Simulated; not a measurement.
**Cost against result**

Saddle point of C₂H₁₃NO₄SiTi, closed shell (C₂H₁₃NO₄SiTi ([CH3][N]([CH3])[SiH2][OH][TiH]([OH])([OH])[OH]) → TiSiH₆O₄ ([OH][Ti]([OH])([OH])[O][SiH3]) + C₂H₇N (CNC); bonds formed: Si1–H13, N2–H5; dative contacts that become bonds: O6–Ti7; bonds broken: Si1–N2, H5–O6, Ti7–H13), PBE0-D4/def2-TZVP structure:

```xyz
22
angstrom
Si -0.9201 0.3554 0.0839
N -0.7252 -1.5250 0.1182
C -1.0122 -2.1958 1.3675
C -1.2449 -2.2611 -1.0140
H 0.6976 -0.8401 -0.0394
O 0.8280 0.2019 -0.0777
Ti 1.5135 2.0080 -0.2366
O 3.2678 1.6477 -0.3019
O 1.1371 2.7830 -1.8115
O 1.4006 3.0941 1.1912
H -1.8062 0.4346 -1.1102
H -1.5400 0.5093 1.4302
H -0.5747 1.9456 -0.0007
H -0.5890 -1.6401 2.2071
H -2.0933 -2.2980 1.5488
H -0.5796 -3.2031 1.3791
H -0.9953 -1.7538 -1.9484
H -2.3402 -2.3671 -0.9770
H -0.8172 -3.2696 -1.0544
H 3.9852 1.8183 0.3104
H 1.7738 2.9441 -2.5119
H 0.6349 3.6117 1.4472
```

Barriers are electronic and count from the start structure reached by relaxing down the imaginary mode.

Basis: as named in each row; cores frozen in the correlated methods. B3LYP uses VWN-RPA correlation. Extrapolation: Hartree–Fock as exp(−7.88 √X), correlation as X^−2.97.

Times are rough, for one single point on 4 threads of a shared host (AMD EPYC 7R13), with one NVIDIA H100 (or a share of it) where marked.

The estimate by CCSD(T) at an estimated basis limit (MP2 extrapolated from triple and quadruple zeta, plus CCSD(T) − MP2 in triple zeta) is 18.44 kcal/mol.

```tsv
method	basis	time (s)	barrier (kcal/mol)	method less estimate
HF	STO-3G	under 1	26.01	7.57
PBE-D4	STO-3G	1	-14.37	-32.81
SPW92	def2-SVP	2	2.87	-15.57
B3LYP-D4	6-31G	3	12.86	-5.58
PBE-D4	def2-SVP	3	7.37	-11.07
PBE0-D4	def2-SVP	4	12.11	-6.33
BLYP-D4	def2-TZVPP	5 (H100)	15.89	-2.55
r2SCAN-D4	def2-TZVPP	5 (H100)	13.48	-4.96
CCSD(T)	def2-SVP	6 (H100)	14.96	-3.48
PBE-D4	def2-TZVPP	6 (H100)	11.23	-7.21
r2SCAN0-D4	def2-TZVPP	6 (H100)	16.84	-1.61
B97M-V	def2-TZVPP	7 (H100)	17.38	-1.06
PBE0-D4	def2-TZVPP	7 (H100)	15.21	-3.24
B3LYP-D4	def2-TZVPP	8 (H100)	18.83	0.39
BHLYP-D4	def2-TZVPP	8 (H100)	23.31	4.87
wB97X-V	def2-TZVPP	8 (H100)	19.39	0.95
SPW92	def2-TZVPP	8 (H100)	7.13	-11.31
CAM-B3LYP-D4	def2-TZVPP	8 (H100)	20.45	2.01
wB97M-V	def2-TZVPP	12 (H100)	20.20	1.76
PBE-QIDH	def2-TZVPP	12 (H100)	16.43	-2.01
RPA on PBE	def2-TZVPP	12 (H100)	18.22	-0.22
wB97M-V	def2-SVP	14	16.85	-1.59
MP2	def2-QZVPP	16 (H100)	16.44	-2.00
B2PLYP	def2-TZVPP	16 (H100)	18.31	-0.14
CCSD(T)	def2-TZVPP	270 (H100)	17.79	-0.65
```

All methods are single points on the PBE0-D4 structures; a negative value means that the method puts the saddle structure below the start.

T1 diagnostic: at most 0.021.

Labels in which every atom is bracketed show which atoms are joined, not bond orders.
